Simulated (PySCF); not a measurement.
# Steps of a relaxation of [Sm(ox)]+

[Sm(ox)]+ (singlet in the valence; each metal's 4f electrons, 5 of them, lie in its core potential, out of spins and levels). PySCF 2.14.0, RKS PBE0, Sm lcecp-1-SVP with ECP51, O def2-SVP, C def2-SVP; non-relativistic Hamiltonian with scalar-relativistic core potentials where named; density fitting; no spin-orbit coupling. Origin of the start: template. Columns: position (Å) and force (eV/Å). Energies are counted from the last step; some of the 8 steps are shown. Forces carry noise of the integration grid, about 0.01 to 0.03 eV/Å.

Run from Python with OMP_NUM_THREADS=2. Where DIIS fails, smearing, a level shift and second-order steps follow.
It took 65 s on 2 threads of Arm Neoverse N1 (shared host), from the converged density of the start.

```xyz
7
step 0  E = 3.039 eV
Sm    0.0000    0.0000   -1.1903     0.00    0.00    6.65
O     1.3300    0.0000    0.9236    -0.47    0.00   -5.16
O    -1.3300    0.0000    0.9236     0.47    0.00   -5.16
C     0.7800    0.0000    2.0736     0.52    0.00    5.11
C    -0.7800    0.0000    2.0736    -0.52    0.00    5.11
O     1.3500    0.0000    3.1736    -1.18    0.00   -3.28
O    -1.3500    0.0000    3.1736     1.18    0.00   -3.28
```

```xyz
7
step 2  E = 0.166 eV
Sm    0.0000    0.0000   -0.8000     0.00    0.00   -0.84
O     1.2613    0.0000    0.7629     0.00    0.00    2.08
O    -1.2613    0.0000    0.7629     0.00    0.00    2.08
C     0.7821    0.0000    2.1179    -0.45    0.00   -2.26
C    -0.7821    0.0000    2.1179     0.45    0.00   -2.26
O     1.4096    0.0000    3.0948     0.92    0.00    0.60
O    -1.4096    0.0000    3.0948    -0.92    0.00    0.60
```

```xyz
7
step 5  E = 0.000 eV
Sm    0.0000    0.0000   -0.7964     0.00    0.00   -0.04
O     1.2547    0.0000    0.8077    -0.03    0.00    0.03
O    -1.2547    0.0000    0.8077     0.03    0.00    0.03
C     0.7839    0.0000    2.0974     0.09    0.00   -0.03
C    -0.7839    0.0000    2.0974    -0.09    0.00   -0.03
O     1.4484    0.0000    3.0687    -0.03    0.00    0.02
O    -1.4484    0.0000    3.0687     0.03    0.00    0.02
```

Problem. Where does the relaxation end?

Solution. It converges at step 7 in C2v:
```xyz
7
step 7  E = 0
Sm    0.0000    0.0000   -0.7981
O     1.2538    0.0000    0.8077
O    -1.2538    0.0000    0.8077
C     0.7849    0.0000    2.0968
C    -0.7849    0.0000    2.0968
O     1.4467    0.0000    3.0701
O    -1.4467    0.0000    3.0701
```

Problem. How did the contacts change?

Solution. 
| contact | start (Å) | end (Å) |
| --- | --- | --- |
| Sm1–O2 (ox) | 2.497 | 2.037 |


An lcecp potential fixes the number of 4f electrons, so in runs with it no electron can move into or out of that shell.
